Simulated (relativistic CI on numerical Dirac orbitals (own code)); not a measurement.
## Inner-shell lines of Lv LXXXVII

Calculated at this level of theory: Dirac-Coulomb-Breit CI, KLI orbitals optimised for each configuration, model QED (radiative potential, 1s self-energy scaled to tabulated hydrogen-like ionisation energies up to Z = 110 and extrapolated), valence Slater integrals scaled by 0.9 (own radial code, finite nucleus).

Configurations in the expansion (outside the closed core [Ne] 3s2 3d10): 3p6 4s2, 3p5 4s2 4d, 3p5 4s2 5s, 3p5 4s2 5d, 3p5 4s 4p 5d, 3p6 4s 4p, 3p5 4s 4p 5s. Levels of other configurations are missing.

The table holds the strongest lines. The upper levels have an inner-shell vacancy. Auger decay, open to those above the ionisation limit, is not computed, and radiative decays to configurations outside the model are missing too. Absolute energies can be off by a few tenths of a per cent, and at this charge the scaling can make term splittings too narrow, so close lines can change order. LS names give the leading component, which can be well under half, for lower levels too. Brackets number the levels in order of energy.

| λ (Å) | Upper | Lower | A (s⁻¹) | gA (s⁻¹) |
| --- | --- | --- | --- | --- |
| 1.69664 | 3p5 4s2 4d 1P°_1 [11] | 3p6 4s2 1S_0 [1] | 1.02e+15 | 3.06e+15 |
| 1.37566 | 3p5 4s 4p 5s 3D_3 [64] | 3p6 4s 4p 3P°_2 [4] | 8.99e+13 | 6.30e+14 |
| 1.24811 | 3p5 4s 4p 5d 3D_1 [52] | 3p6 4s 4p 3P°_1 [3] | 4.29e+14 | 1.29e+15 |
| 1.24809 | 3p5 4s 4p 5d 3P_2 [53] | 3p6 4s 4p 3P°_1 [3] | 2.40e+14 | 1.20e+15 |
| 1.24801 | 3p5 4s 4p 5d 3D_1 [47] | 3p6 4s 4p 3P°_0 [2] | 5.27e+14 | 1.58e+15 |
| 1.24761 | 3p5 4s 4p 5d 3D_2 [59] | 3p6 4s 4p 3P°_1 [3] | 2.91e+14 | 1.45e+15 |
| 1.24748 | 3p5 4s2 5d 1P°_1 [29] | 3p6 4s2 1S_0 [1] | 5.55e+14 | 1.67e+15 |
| 1.24705 | 3p5 4s 4p 5d 3D_3 [107] | 3p6 4s 4p 3P°_2 [4] | 1.05e+14 | 7.32e+14 |
| 1.24684 | 3p5 4s 4p 5d 3P_2 [108] | 3p6 4s 4p 3P°_2 [4] | 3.14e+14 | 1.57e+15 |
| 1.24653 | 3p5 4s 4p 5d 3S_1 [109] | 3p6 4s 4p 3P°_2 [4] | 5.15e+14 | 1.55e+15 |
| 1.24645 | 3p5 4s 4p 5d 1D_2 [124] | 3p6 4s 4p 1P°_1 [5] | 2.96e+14 | 1.48e+15 |
| 1.24641 | 3p5 4s 4p 5d 3D_3 [111] | 3p6 4s 4p 3P°_2 [4] | 2.28e+14 | 1.60e+15 |
| 1.24638 | 3p5 4s 4p 5d 1P_1 [126] | 3p6 4s 4p 1P°_1 [5] | 5.37e+14 | 1.61e+15 |
| 1.24631 | 3p5 4s 4p 5d 3P_2 [112] | 3p6 4s 4p 3P°_2 [4] | 1.84e+14 | 9.20e+14 |
| 1.24559 | 3p5 4s 4p 5d 3D_3 [116] | 3p6 4s 4p 3P°_2 [4] | 1.34e+14 | 9.37e+14 |
| 1.18374 | 3p5 4s2 4d 3D°_1 [76] | 3p6 4s2 1S_0 [1] | 2.52e+14 | 7.55e+14 |
| 0.938414 | 3p5 4s2 5d 3D°_1 [143] | 3p6 4s2 1S_0 [1] | 1.93e+14 | 5.79e+14 |
| 0.937695 | 3p5 4s 4p 5d 3D_2 [174] | 3p6 4s 4p 3P°_2 [4] | 1.38e+14 | 6.92e+14 |
| 0.937646 | 3p5 4s 4p 5d 3D_3 [175] | 3p6 4s 4p 3P°_2 [4] | 1.90e+14 | 1.33e+15 |
| 0.937642 | 3p5 4s 4p 5d 3F_2 [181] | 3p6 4s 4p 1P°_1 [5] | 1.87e+14 | 9.37e+14 |

Run time: the run behind this took 0.89 s (wall time) on one thread (processor not recorded).
